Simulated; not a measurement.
Md, configuration [Rn] 5f13 7s1.75 7p0.25 (fractional occupations, a model configuration). Calculated with a radial shooting solver on a logarithmic mesh with Libxc functionals: non-relativistic Kohn-Sham, LDA (Slater exchange, Perdew-Zunger correlation), spin-polarised, spherical densities, point nucleus; open shells are filled with parallel spins first (spin-orbit coupling, left out, can overturn this in heavy ions); relativity is left out, which matters for an element this heavy.

Local quantities along the radius. ELF = 1/(1 + alpha^2) is the electron localisation function; alpha = (tau - tau_W)/tau_unif compares the Pauli kinetic energy density with that of the uniform gas (summed over spins); r v_xc is r times the local exchange-correlation potential of spin up (hartree bohr); -r V(r) is the screened charge that the Kohn-Sham potential of spin up presents (atomic units); 4 pi r^2 rho is in e/bohr.

r (bohr),ELF,alpha,r v_xc,-r V(r),4 pi r^2 rho
0.0008216,0.999,0.02569,-0.06958,100.5,5.354
0.00115,0.999,0.02808,-0.09524,100.2,9.813
0.001609,0.999,0.03181,-0.1292,99.92,17.51
0.002251,0.999,0.03791,-0.1732,99.49,30.13
0.00315,0.998,0.04847,-0.2282,98.89,49.23
0.004409,0.995,0.06839,-0.2937,98.06,74.92
0.006169,0.988,0.1104,-0.3659,96.93,103.4
0.008702,0.956,0.2152,-0.4384,95.35,126.0
0.01218,0.806,0.4913,-0.4975,93.30,131.3
0.01704,0.453,1.098,-0.5464,90.60,123.9
0.02384,0.351,1.358,-0.6223,87.11,130.4
0.03337,0.597,0.8213,-0.7565,82.70,166.9
0.04669,0.692,0.6673,-0.8863,77.21,191.2
0.06534,0.449,1.107,-0.9572,70.58,171.0
0.09143,0.479,1.043,-1.083,62.86,176.0
0.1279,0.659,0.7201,-1.235,54.20,184.8
0.179,0.362,1.327,-1.253,44.95,136.0
0.2505,0.618,0.7865,-1.437,35.56,145.4
0.3506,0.617,0.7880,-1.438,26.87,102.3
0.4906,0.277,1.616,-1.296,19.26,51.33
0.6865,0.698,0.6574,-1.481,12.69,53.11
0.9606,0.452,1.100,-1.376,7.715,28.66
1.344,0.440,1.127,-1.238,4.539,14.04
1.896,0.542,0.9187,-1.075,2.662,6.007
2.653,0.144,2.437,-0.8118,1.632,1.556
3.713,0.209,1.947,-0.7241,1.115,0.6488
5.195,0.887,0.3570,-0.7166,0.8426,0.3945
7.27,0.605,0.8074,-0.5684,0.5906,0.1166
10.17,0.043,4.725,-0.3384,0.3403,0.01368
14.24,0.001,34.25,-0.1489,0.1490,0.0006435

On this mesh the ELF has minima near r = 0.020, 0.077, 0.18, 0.49, 1.1, 3.1 bohr, which separate the shells, and maxima near 0.047 (0.69), 0.13 (0.66), 0.30 (0.72), 0.69 (0.70), 1.6 (0.55), 5.2 (0.89).

Self-consistent cycle (total energy in hartree, residual of the potential): 1: -32023.56200, 5e+00; 2: -32024.37852, 3e+00; 3: -32024.72324, 3e-01; 4: -32024.73543, 1e-01; 5: -32024.73705, 3e-02; 6: -32024.73696, 3e-02; 7: -32024.73722, 9e-04; 8: -32024.73722, 3e-04; 9: -32024.73722, 7e-06; 10: -32024.73722, 4e-06; 11: -32024.73722, 3e-07; 12: -32024.73722, 2e-08; 13: -32024.73722, 1e-08.

Timing: the run behind this took 0.36 s on one thread of Arm Neoverse N1. The host was shared with other jobs, which can slow a run.
